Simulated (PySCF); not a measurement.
# The 29-electron isoelectronic series, non-relativistic

Calculated with PySCF 2.14 from differences of total energies of unrestricted determinants, without spin-orbit coupling. Each ion has its own even-tempered basis scaled to its charge (17s11p7d4f4g for the first); frozen: [Ne]. Ionisation energies in eV.

```csv
ion,configuration,UHF,LDA,PBE,PBE0,r2SCAN,MP2 (outer shells),"NIST (with spin-orbit, Breit and QED)"
Cm⁶⁷⁺,[Ar] 3d10 4s1 (2S),4625.0,4632.9,4634.9,4632.6,4626.6,4626.3,5200 ± 40 (t)
Cf⁶⁹⁺,[Ar] 3d10 4s1 (2S),4883.3,4891.3,4893.4,4891.0,4884.9,4884.5,5520 ± 50 (t)
Fm⁷¹⁺,[Ar] 3d10 4s1 (2S),5148.3,5156.5,5158.6,5156.2,5149.9,5149.6,5860 ± 60 (t)
No⁷³⁺,[Ar] 3d10 4s1 (2S),5419.9,5428.3,5430.5,5428.0,5421.6,5421.2,6210 ± 90 (t)
Rf⁷⁵⁺,[Ar] 3d10 4s1 (2S),5691.3,5699.8,5702.1,5699.6,5692.9,5692.6,6570 ± 100 (t)
Sg⁷⁷⁺,[Ar] 3d10 4s1 (2S),5976.5,5985.1,5987.5,5984.9,5978.1,5977.7,6950 ± 120 (t)
Hs⁷⁹⁺,[Ar] 3d10 4s1 (2S),6268.2,6277.0,6279.5,6276.8,6269.8,6269.5,7340 ± 140 (t)
Ds⁸¹⁺,[Ar] 3d10 4s1 (2S),6566.6,6575.5,6578.1,6575.3,6568.2,6567.8,7750 ± 160 (t)
```

Each ion has its own basis, which adds noise of up to about 0.1 % along the series.

NIST values marked (s) are semi-empirical, (t) theoretical. Open shells are high-spin determinants of the terms that Hund's rules give.

All relativistic terms are absent from the calculated values; where these lie close to NIST, scalar and spin-orbit shifts of opposite sign can cancel.
